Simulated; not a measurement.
```yaml
crystal:
  periodic: [false, false, false]
  atoms:
    - {symbol: Cu, position_ang: [-0.007686, 0.002846, -0.737409]}
    - {symbol: C, position_ang: [0.010556, -0.002791, 1.051461]}
    - {symbol: O, position_ang: [0.021056, -0.007001, 2.178877]}
    - {symbol: F, position_ang: [-0.023925, 0.006936, -2.492929]}
basis:
  gaussian: {orbitals: x2c-TZVPPall, point_charges: [{charge: -1.00, position_ang: [3.329, 0.187, -0.015]}]}
hamiltonian: {xc: {name: SPW92}, pseudopotentials: {relativity: none}}
scf: {omitted_lower_state_checks: [starts]}
```

```sh
$ dft run in.yaml --threads 4 --pin off --events-out ev --progress --plain --max-ram 3916MiB
```

Shortened log:

```
Functional definition: SPW92
983 factors; their error is unknown
mean field evaluation 1: about -50175.4031 eV, gradient 5.7e1 eV
mean field evaluation 2: about -50083.6494 eV, gradient 2.3e2 eV
mean field evaluation 4: about -50175.3711 eV, gradient 6.8e1 eV
mean field evaluation 8: about -50180.4123 eV, gradient 1.5e0 eV
mean field evaluation 16: about -50180.3849 eV, gradient 9.6e-5 eV
mean field -50180.38494022 eV, -1844.0951330665 hartree, gradient 2.5e-5 eV, S^2 0.000000; 0 other end points of the search recorded, 0 dependent functions left out
reference -50180.38498174 eV, -1844.0951345922 hartree; 26, 26 occupied and 131, 131 virtual orbitals, 983 factors
WARN: the results are in doubt because the basis set is contracted for relativity, which is off
Total energy: -50180.38498174 eV, -1844.0951345922 hartree
In doubt: the basis set is contracted for relativity, which is off
Checks for a lower state left out: starts
```

It took 0.65 s on 4 threads of Intel Xeon Platinum 8259CL on a shared host.

DK, ANO-RCC and x2c sets are all-electron and run with scalar relativity unless a key says otherwise. The program marks the result for the charge 0 singlet as doubtful (missing relativity).
